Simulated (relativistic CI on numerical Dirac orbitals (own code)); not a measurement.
## Hyperfine structure of Pa81+, mass number 231

Calculated at this level of theory: Dirac-Coulomb-Breit CI, separate exchange-only KLI orbitals for each configuration, model QED, unscaled Slater integrals (own radial code, finite nucleus).

Configuration list (outside the closed core 1s2): 2s²2p⁶, 2s²2p⁵3s, 2s²2p⁵3p, 2s²2p⁵3d, 2s2p⁶3s, 2s2p⁶3p, 2s2p⁶3d, 2s²2p⁵4s, 2s²2p⁵4p, 2s²2p⁵4d, 2s²2p⁵4f, 2s²2p⁴3s², 2s²2p⁴3s3p, 2s²2p⁴3s3d, 2s²2p⁴3p², 2s2p⁶4s. Levels of other configurations are missing.

Nuclear spin I = 3/2, μ = 1.99 μN, Q = -1.72 b (tables of Stone and Pyykkö). The electronic factors are computed for point nuclear moments, without core polarisation or the Bohr-Weisskopf and QED corrections.

```csv
Level,E (eV),A (GHz),B (GHz)
2s²2p⁵3s ³P°2,12585.5,7800,5730
2s²2p⁵3s ¹P°1,12597.2,-3515,2840
2s²2p⁵3p ³D2,12796.9,3792,5720
2s²2p⁵3p ³D3,13829.6,1387,3960
2s²2p⁵3p ¹P1,13830.8,1394,-1560
2s²2p⁵3p ³P2,13847.7,1388,1.49
2s²2p⁵3d ³F°3,14047.8,1246,5420
2s²2p⁵3d ³P°1,14050.4,1219,-2130
```

Levels with J = 0, under 50 % of one LS term, or S terms without an open s electron are left out. Small factors come from cancelling terms and can be off by tens of per cent or more.

At this charge energies of transitions that change n are usually good to better than 1 %, and those within a shell (Δn = 0) to a few per cent.

Task: Give the hyperfine levels of 2s²2p⁵3s ³P°2 relative to its centre of gravity.

Result: With K = F(F + 1) − I(I + 1) − J(J + 1), E = AK/2 + B[¾K(K + 1) − I(I + 1)J(J + 1)]/[2I(2I − 1)J(2J − 1)]: F = 1/2: -30080, F = 3/2: -23400, F = 5/2: -7482, F = 7/2: 24830 GHz.

LS names give the leading component of a level, which can be under half, so a name can repeat, a term be missing and a line seem to break the LS rules.

Run time: the calculation behind this took 0.72 s of wall time on one thread (processor not recorded).
